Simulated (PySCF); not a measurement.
Work out the structure from these simulated measurements.

Elements present: C, Ga and N. Monoisotopic mass: 172.9384 u (electron mass counted); charge -1.

- Couplings: largest of the computed one-bond spin–spin couplings (means over like bonds): 15N–13C -12.9 (×4) Hz [B3LYP/pcJ-1 (pcSseg-1 on Ga)]
- Triplet: lowest triplet excitation (Tamm–Dancoff): 5.99 eV [TDA CAM-B3LYP/def2-SVPD]
- UV, first state: lowest singlet excitation: 7.21 eV (172 nm, f = 0.000) [TDDFT CAM-B3LYP/def2-SVPD]
- 13C NMR: chemical shifts (computed TMS as zero) by class: 120.5 (4 C) ppm [GIAO KT2/pcSseg-2]
- Rotational structure: rotational constants A, B, C: 1.032, 1.030, 1.022 GHz [PBE0-D3(BJ)/def2-SVP]
- NMR, other nuclei: isotropic shieldings of nuclei other than C and H, by class: -58 (4 N), 1648 (1 Ga) ppm [GIAO KT2/pcSseg-2]
- Polarisability: 86.0 au [CAM-B3LYP/def2-SVPD]

The electronic properties come from PySCF, for the isolated species, density fitting. Levels stand in brackets. Geometry: PBE0-D3(BJ)/def2-SVP; no solvent, vibrations or thermal averaging. The geometry's basis has no diffuse functions, a weakness for an anion. The calculation is non-relativistic and has no spin–orbit coupling, an omission that weighs most on gallium. No diffuse functions stand in pcJ-1 (pcSseg-1 on Ga) and pcSseg-2, which bears on an anion's orbital energies. NMR classes are plain means over equivalent atoms (diastereotopic ones count apart unless rotation or inversion swaps them), as if these changed places fast.

**Question.** Which formula fits the mass and the elements?

**Answer.** C4GaN4 (calculated 172.9384). No other formula that holds each of these elements comes within 0.0003 u with a fitting electron parity and a possible valence count.

**Question.** Give a SMILES that accounts for the data.

**Answer.** Numbering: `[N:1]#[C:2][Ga-:3]([C:4]#[N:5])([C:6]#[N:7])[C:8]#[N:9]`. 4 carbons fall into 1 class: cyano carbon [C2/C4/C6/C8] (120.5 ppm, 4 C). The other shieldings belong to: -58 ppm, cyano nitrogen [N1/N5/N7/N9]; 1648 ppm, gallium bonded to 4 C [Ga3]. The couplings run between: -12.9 Hz, cyano nitrogen [N1] and cyano carbon [C2] (with 3 like pairs). The optimised geometry has point group Td and is a spherical top (the spread among constants that symmetry makes equal is optimisation noise). Structure: `N#[C][Ga-]([C]#N)([C]#N)[C]#N`. The assignments are read from this structure; whether some other isomer fits the data as well wasn't checked. NMR values of atoms bound to Ga lack the spin–orbit term that these neighbours bring.

Timing: 4 timed runs behind this (inputs of 9 atoms) took 32 s to 2.2 min of wall time each, on one thread (processor not recorded). For example: PBE0-D3(BJ)/def2-SVP geometry optimisation, 32 s; KT2/pcSseg-2 NMR shielding, 60 s; TDDFT CAM-B3LYP/def2-SVPD, 2.2 min. The times give a sense of scale, and aren't a controlled comparison.
